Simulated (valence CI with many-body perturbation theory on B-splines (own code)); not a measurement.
# E1 transitions of Fr LVII

Level of theory: valence CI with perturbative core correlation (CI+MBPT): three valence electrons over a frozen Dirac-Fock core [Ar] 3d10, a basis of 11 s, 11 p, 9 d, 7 f, 5 g, 2 h, 1 i functions for each j, with the one-electron correlation potential Σ1, the two-electron term Σ2, the three-electron term Σ3, Breit, model QED; selected CI, second order for the rest (own B-spline code, finite nucleus).

No measured spectrum was set against this ion. As an estimate, large intervals hold to a few tenths of a per cent, small ones and those within an open d or f shell to about a per cent.

Lines 201 to 250 of 282 in falling wavelength, among levels below 1015.0 eV, chosen from the strongest by gf and those to the six lowest levels. Wavelengths and rates use the calculated energies. Electric multipoles are in the length gauge, E1 and E2 with the static RPA response of the core. Weak lines are less certain than strong ones. Lines between different terms over intervals too small for the method are left out, as are lines whose strength nearly cancels. Where a level lies close to another of its J and parity, the split of strength between their lines is uncertain. The highest levels of a list are the least certain.

Levels are named by their leading jj configuration (3d3/2^4 stands for four electrons in 3d with j = 3/2), which in mixed levels can hold well under half, so a name can repeat and another be missing. Letters in brackets count levels of one name in rising energy.

```
λ vac (nm)                          Upper                       Lower   A (s⁻¹)  S (a.u.) with core polarisation  S without
     2.807  (4p1/2 4p3/2 4d3/2) J=1/2 [b]       (4p1/2^2 4p3/2) J=3/2  3.28e+12                         7.16e-02   7.55e-02
     2.806             (4s 4d3/2^2) J=3/2      (4s 4p1/2 4d3/2) J=5/2  2.11e+11                         9.20e-03   9.70e-03
     2.801             (4s^2 4d3/2) J=3/2          (4s^2 4p1/2) J=1/2  3.88e+12                         1.68e-01   1.77e-01
     2.798     (4s 4p3/2 4d3/2) J=3/2 [a]  (4s 4p1/2 4p3/2) J=3/2 [a]  2.38e+12                         1.03e-01   1.08e-01
     2.798     (4s 4p3/2 4d3/2) J=1/2 [b]      (4s 4p1/2 4p3/2) J=1/2  2.88e+12                         6.23e-02   6.57e-02
     2.797     (4s 4p3/2 4d3/2) J=1/2 [a]  (4s 4p1/2 4p3/2) J=3/2 [a]  2.62e+12                         5.66e-02   5.97e-02
     2.796     (4s 4p3/2 4d3/2) J=5/2 [a]  (4s 4p1/2 4p3/2) J=3/2 [a]  1.30e+12                         8.41e-02   8.87e-02
     2.794     (4s 4p1/2 4d3/2) J=3/2 [b]          (4s 4p1/2^2) J=1/2  4.22e+12                         1.82e-01   1.92e-01
     2.783     (4s 4p3/2 4d3/2) J=1/2 [b]  (4s 4p1/2 4p3/2) J=3/2 [b]  1.94e+11                         4.12e-03   4.34e-03
     2.782     (4s 4p3/2 4d3/2) J=5/2 [b]  (4s 4p1/2 4p3/2) J=3/2 [b]  2.28e+12                         1.46e-01   1.53e-01
     2.763             (4s 4d3/2^2) J=5/2      (4s 4p1/2 4d3/2) J=5/2  2.74e+12                         1.71e-01   1.81e-01
     2.754  (4p1/2 4p3/2 4d5/2) J=3/2 [b]  (4s 4p1/2 4d3/2) J=3/2 [a]  9.12e+11                         3.76e-02   3.97e-02
     2.744     (4s 4p3/2 4d3/2) J=3/2 [b]      (4s 4p1/2 4p3/2) J=5/2  7.61e+09                         3.10e-04   3.27e-04
     2.743             (4s 4d3/2^2) J=3/2  (4s 4p1/2 4d3/2) J=3/2 [a]  1.86e+12                         7.58e-02   7.99e-02
     2.692     (4s 4p3/2 4d3/2) J=5/2 [b]      (4s 4p1/2 4p3/2) J=5/2  6.59e+10                         3.81e-03   4.01e-03
     2.679     (4s 4p3/2 4d3/2) J=3/2 [b]  (4s 4p1/2 4p3/2) J=3/2 [a]  2.09e+10                         7.95e-04   8.38e-04
     2.657     (4s 4p3/2 4d5/2) J=5/2 [a]  (4s 4p1/2 4p3/2) J=3/2 [b]  1.57e+10                         8.69e-04   9.16e-04
     2.657          (4p1/2^2 4d3/2) J=3/2          (4s^2 4p3/2) J=3/2  1.60e+08                         5.91e-06   6.22e-06
     2.630     (4s 4p3/2 4d3/2) J=1/2 [b]  (4s 4p1/2 4p3/2) J=3/2 [a]  5.04e+07                         9.05e-07   9.70e-07
     2.629     (4s 4p3/2 4d3/2) J=5/2 [b]  (4s 4p1/2 4p3/2) J=3/2 [a]  2.56e+09                         1.38e-04   1.46e-04
     2.613     (4s 4p3/2 4d5/2) J=3/2 [a]  (4s 4p1/2 4p3/2) J=3/2 [b]  1.09e+11                         3.83e-03   4.04e-03
     2.575     (4s 4p3/2 4d5/2) J=5/2 [a]      (4s 4p1/2 4p3/2) J=5/2  3.26e+10                         1.65e-03   1.73e-03
     2.537     (4s 4p3/2 4d5/2) J=7/2 [a]      (4s 4p1/2 4p3/2) J=5/2  1.81e+11                         1.16e-02   1.23e-02
     2.534         (4s 4p3/2 4d5/2) J=1/2  (4s 4p1/2 4p3/2) J=3/2 [b]  7.63e+10                         1.23e-03   1.29e-03
     2.534     (4s 4p3/2 4d5/2) J=3/2 [a]      (4s 4p1/2 4p3/2) J=5/2  6.89e+08                         2.21e-05   2.36e-05
     2.525         (4s 4p1/2 4d5/2) J=3/2          (4s 4p1/2^2) J=1/2  2.46e+11                         7.82e-03   8.25e-03
     2.518     (4s 4p3/2 4d5/2) J=5/2 [a]  (4s 4p1/2 4p3/2) J=3/2 [a]  4.26e+08                         2.01e-05   2.12e-05
     2.509     (4s 4p3/2 4d5/2) J=3/2 [b]  (4s 4p1/2 4p3/2) J=3/2 [b]  1.21e+08                         3.78e-06   4.03e-06
     2.488     (4s 4p3/2 4d5/2) J=5/2 [b]  (4s 4p1/2 4p3/2) J=3/2 [b]  1.77e+10                         8.06e-04   8.49e-04
     2.484     (4s 4p3/2 4d5/2) J=7/2 [b]      (4s 4p1/2 4p3/2) J=5/2  1.13e+09                         6.87e-05   7.24e-05
     2.478     (4s 4p3/2 4d5/2) J=3/2 [a]  (4s 4p1/2 4p3/2) J=3/2 [a]  2.51e+10                         7.54e-04   7.95e-04
     2.436     (4s 4p3/2 4d5/2) J=3/2 [b]      (4s 4p1/2 4p3/2) J=5/2  1.60e+10                         4.56e-04   4.78e-04
     2.416     (4s 4p3/2 4d5/2) J=5/2 [b]      (4s 4p1/2 4p3/2) J=5/2  2.77e+10                         1.16e-03   1.22e-03
     2.407         (4s 4p3/2 4d5/2) J=1/2  (4s 4p1/2 4p3/2) J=3/2 [a]  3.99e+09                         5.49e-05   5.81e-05
     2.385     (4s 4p3/2 4d5/2) J=3/2 [b]  (4s 4p1/2 4p3/2) J=3/2 [a]  5.97e+09                         1.60e-04   1.68e-04
     2.369          (4p1/2^2 4d5/2) J=5/2          (4s^2 4p3/2) J=3/2  3.01e+07                         1.19e-06   1.26e-06
     2.366     (4s 4p3/2 4d5/2) J=5/2 [b]  (4s 4p1/2 4p3/2) J=3/2 [a]  2.23e+10                         8.73e-04   9.21e-04
     2.113     (4s 4p1/2 4f5/2) J=5/2 [a]          (4s^2 4p3/2) J=3/2  5.97e+07                         1.67e-06   1.76e-06
     2.076          (4p1/2^2 4f5/2) J=5/2  (4s 4p1/2 4p3/2) J=3/2 [b]  1.06e+09                         2.80e-05   2.95e-05
     2.065     (4s 4p1/2 4f5/2) J=5/2 [b]          (4s^2 4p3/2) J=3/2  5.92e+08                         1.54e-05   1.63e-05
     2.063         (4s 4p1/2 4f5/2) J=3/2          (4s^2 4p3/2) J=3/2  1.40e+09                         2.43e-05   2.55e-05
     2.058          (4p1/2 4p3/2^2) J=3/2          (4s 4p1/2^2) J=1/2  2.32e+09                         4.00e-05   4.22e-05
     2.043                (4p3/2^3) J=3/2  (4s 4p1/2 4p3/2) J=3/2 [b]  2.04e+08                         3.44e-06   3.55e-06
     2.034             (4s 4p3/2^2) J=1/2          (4s^2 4p1/2) J=1/2  7.54e+09                         6.27e-05   6.57e-05
     2.026          (4p1/2^2 4f5/2) J=5/2      (4s 4p1/2 4p3/2) J=5/2  5.68e+08                         1.40e-05   1.47e-05
     2.021          (4p1/2 4p3/2^2) J=1/2          (4s 4p1/2^2) J=1/2  6.46e+09                         5.26e-05   5.51e-05
     2.020             (4s 4p3/2^2) J=3/2          (4s^2 4p1/2) J=1/2  8.36e+07                         1.36e-06   1.44e-06
     2.011         (4s 4p1/2 4f7/2) J=5/2          (4s^2 4p3/2) J=3/2  3.05e+08                         7.33e-06   7.70e-06
     1.994                (4p3/2^3) J=3/2      (4s 4p1/2 4p3/2) J=5/2  4.06e+09                         6.36e-05   6.68e-05
     1.990          (4p1/2^2 4f5/2) J=5/2  (4s 4p1/2 4p3/2) J=3/2 [a]  3.24e+07                         7.55e-07   7.89e-07
```

Time and hardware: the run behind this took 3.6 min of wall time on one thread of Intel Xeon Platinum 8259CL (Skylake/Cascade Lake). The host was shared with other jobs, which can slow a run.
